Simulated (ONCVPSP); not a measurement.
Plane-wave convergence, ONCV potential for polonium (Po)

```
Element                 : Po (Z = 84)
Generator               : ONCVPSP 4.0.1
Type                    : optimised norm-conserving Vanderbilt (ONCV)
Functional              : LDA (Perdew-Wang 92)
Relativity              : scalar-relativistic
Frozen core             : [Kr] 4d10 4f14
Valence charge          : 24
Reference configuration : 5s2 5p6 5d10 6s2 6p2.5 (charge +1.5)
Partial waves           : 5s+6s: rc 1.45 bohr, ncon 5, nbas 10, qcut 7 1/bohr, 2 projectors; 5p+6p: rc 1.55 bohr, ncon 3, nbas 8, qcut 7.1 1/bohr, 3 projectors, debl 2.2 Ha; 5d: rc 1.70 bohr, ncon 3, nbas 8, qcut 11.2 1/bohr, 3 projectors, debl 3.4 Ha
Local potential         : polynomial inside 1.10 bohr (lpopt 5, dvloc0 6 Ha)
Core correction         : none
```

Task: For each optimised wave give the share of its norm inside rc, the residual kinetic energy above qcut (Ha) and the cutoffs (Ha) for errors of 10, 1, 0.1 and 0.01 mHa per electron.

Result:

| wave | norm inside rc | residual KE | 10 mHa | 1 mHa | 0.1 mHa | 0.01 mHa |
| --- | --- | --- | --- | --- | --- | --- |
| 5s | 0.983 | 8.1e-04 | 16.4 | 23.8 | 125.4 | 147.9 |
| 6s | 0.182 | 1.6e-03 | 17.9 | 27.1 | 129.0 | 174.7 |
| 5p | 0.966 | 1.4e-05 | 16.4 | 19.9 | 22.8 | 27.4 |
| 6p | 0.093 | 9.7e-06 | 13.8 | 17.9 | 21.1 | 25.9 |
| p projector 3 | 0.058 | 1.8e-05 | 13.8 | 17.8 | 20.9 | 32.0 |
| 5d | 0.885 | 1.4e-09 | 23.5 | 29.6 | 34.6 | 38.8 |
| d projector 2 | 0.086 | 4.4e-10 | 21.1 | 27.6 | 33.3 | 38.2 |
| d projector 3 | 0.095 | 1.8e-10 | 24.2 | 30.3 | 35.0 | 39.1 |

The occupied waves need 30 Ha and 129 Ha for 1 and 0.1 mHa. Its largest configuration-test error is -607 meV.

The ONCVPSP run behind this took 6.8 s (wall time) on one thread (processor not recorded).
